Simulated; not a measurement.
The numbers below are computed, except where a source is named.
Effect of the nuclear size on neutral hassium, [Rn] 5f14 6d6 7s2. Code: a radial shooting solver on a logarithmic mesh with Libxc functionals. Model: Dirac Kohn-Sham, PBE, spin-unpolarised, spherical densities, finite nucleus; open shells are shared between the two j in proportion to 2j + 1; Fermi nuclear charge, rms radius 5.97 fm. The rms radius is varied about that value; shifts are against it.

rms radius (fm)  total energy shift (eV)  density at nucleus (e/bohr^3)  1s1/2 shift (meV)  2s1/2 shift (meV)  6s1/2 shift (meV)  6p1/2 shift (meV)  7s1/2 shift (meV)  6d5/2 shift (meV)  7p1/2 (empty) shift (meV)
5.1313                              -468                      2.793e+07            -170000             -34500               -151              -13.4              -13.9               6.19                       1.16
5.5012                              -262                      2.634e+07             -95200             -19300              -84.7              -7.55              -7.79               3.47                      0.648
5.9666                                 0                       2.46e+07              0.000              0.000              0.000              0.000              0.000              0.000                      0.000
6.253                                163                      2.365e+07              59200              12000               52.6               4.72               4.83              -2.16                     -0.402
6.8258                               493                      2.196e+07             179000              36300                159               14.3               14.6              -6.52                      -1.21

Slopes of the eigenvalues against <r^2> in GHz/fm^2, as finite differences over the two radii next to the reference (eigenvalue slopes, not the field-shift constants of lines): 1s1/2 4230000, 2s1/2 857000, 6s1/2 3750, 6p1/2 336, 7s1/2 345, 6d5/2 -154, 7p1/2 (empty) -28.7.

Timing: 5 timed runs behind this took 0.18 to 0.2 s of wall time each (median 0.19 s), on one thread (processor not recorded).
